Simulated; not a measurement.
Reaction (formal exchange of groups at the Si–C bond): `C[Si](C)(C)Cl` + `N#COCF` → `C[Si](C)(Cl)C#N` + `COCF`

Calculated with an electronic-structure code (gas phase, PBE0-D4/def2-TZVP geometries, no zero-point term in ΔE). CBS: MP2 limit from def2 TZ/QZ plus the TZ coupled-cluster correction, frozen cores. This one scheme is used for every species. DFT in def2-TZVPP. B3LYP here is the variant with VWN-RPA as its local correlation; programs differ in this. One conformer a species, not always the lowest.

```csv
level,ΔE (kJ/mol),difference from CCSD(T)/CBS
PBE-D4,-36.5,19.0
r2SCAN-D4,-41.0,14.5
PBE0-D4,-39.1,16.4
B3LYP-D4,-47.6,7.9
ωB97X-V,-48.8,6.7
ωB97M-V,-49.5,6.0
B2PLYP,-52.0,3.5
PBE,-37.6,17.9
r2SCAN,-41.3,14.2
PBE0,-39.9,15.6
B3LYP,-49.2,6.3
HF/def2-TZVPP,-59.3,-3.8
MP2/def2-TZVPP,-53.4,2.1
SCS-MP2/def2-TZVPP,-58.2,-2.7
CCSD/def2-TZVPP,-55.1,0.4
CCSD(T)/def2-TZVPP,-53.9,1.6
HF/def2-QZVPP,-59.7,-4.2
MP2/def2-QZVPP,-54.5,1.0
SCS-MP2/def2-QZVPP,-59.1,-3.6
HF/CBS(def2),-59.7,-4.2
MP2/CBS(def2),-55.0,0.5
CCSD/CBS(def2),-56.6,-1.1
CCSD(T)/CBS,-55.5,0
```

Largest T1 diagnostic among the species: 0.014.

In def2-TZVPP, CCSD(T) changes the Hartree–Fock value by +5.4 kJ/mol (the triples alone add +1.2 kJ/mol) and MP2 changes it by +5.8 kJ/mol.

CCSD(T)/CBS has its own doubt, a few kJ/mol and more with outer-core shells, so smaller differences from it don't rank the levels.

Wall times of runs on species here (7 to 14 atoms): PBE-D4/def2-TZVPP single point (4 runs), 1.3 to 3.7 s each on 2 to 4 threads; PBE0-D4/def2-TZVP vibrational analysis (3 runs), 52 s to 4.7 min each on 4 threads. They ran on various AMD EPYC and Arm Neoverse processors. The hosts were shared with other jobs. The program was a development build.
